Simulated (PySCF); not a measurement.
## Radial density of Fr⁶⁹⁺ (francium, charge +69)

PBEsol, [Ar], closed-shell 1S. Computed with PySCF 2.14 in an even-tempered Gaussian basis (17 s from 22 bohr⁻², ratio 2.5; 13 p from 29 bohr⁻², ratio 2.5; 4 d from 110 bohr⁻², ratio 2.7; 4 f from 170 bohr⁻², ratio 2.7), with the spin-free X2C one-electron Hamiltonian (Gaussian nucleus).

```csv
r (bohr),4πr²ρ (e/bohr)
0.0193,107.4
0.0325,140.8
0.0546,134.3
0.0918,58.75
0.154,65.60
0.260,8.474
0.437,0.03431
```

Densities and radii are taken from the X2C orbitals without a picture-change correction, which distorts them close to the nucleus.

Spin-orbit coupling, which splits the p, d and f shells strongly at this Z, is absent.
